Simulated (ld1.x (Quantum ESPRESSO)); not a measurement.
**Building the PAW potential for Pt (Z = 78) (LDA (PZ), fully relativistic).**

Pt (Z = 78), PAW, made with ld1.x (Quantum ESPRESSO) 7.5 (LDA (PZ), fully relativistic). Core [Xe] 4f14, reference 5d9 6s0.5 6p0.5. Waves: 6s (bound): rcut 1.40, rcutus 1.85 bohr; 6s channel at 3.7 Ry: rcut 1.40, rcutus 1.85 bohr; 6p (bound): rcut 2.95, rcutus 3.15 bohr; 6p channel at 0.6 Ry: rcut 2.95, rcutus 3.15 bohr; 5d (bound): rcut 1.85, rcutus 2.20 bohr; 5d channel at 2.15 Ry: rcut 1.85, rcutus 2.20 bohr. Local part: all-electron potential smoothed inside 1.60 bohr (lloc = -1). Core correction: a·sin(br)/r model core, default radius (ld1.x builds one for every PAW set, though the input has nlcc=.false.). Augmentation charge: PSQ, radius 1.10 bohr.

Open shells are filled in proportion to 2j + 1 (rel_dist='average').

All-electron outer shells of the reference configuration (LDA (PZ), scalar-relativistic, ld1.x):

```tsv
shell	level (eV)	outermost node (bohr)	outermost maximum (bohr)
4f	-71.56	–	0.38
5p	-57.36	0.53	0.98
5d	-7.40	0.57	1.26
6s	-6.76	1.14	2.35
6p	-1.57	1.36	3.47
```

(1) Does the generator finish with these settings?

## Answers

(1) No. ld1.x (Quantum ESPRESSO) 7.5 stopped with "new_paw_hamiltonian: negative rho": the spherical valence density built from the smooth waves and the augmentation charge turned negative at some radius.

Run time: the run behind this lasted 0.23 s of wall time on one thread (processor not recorded).
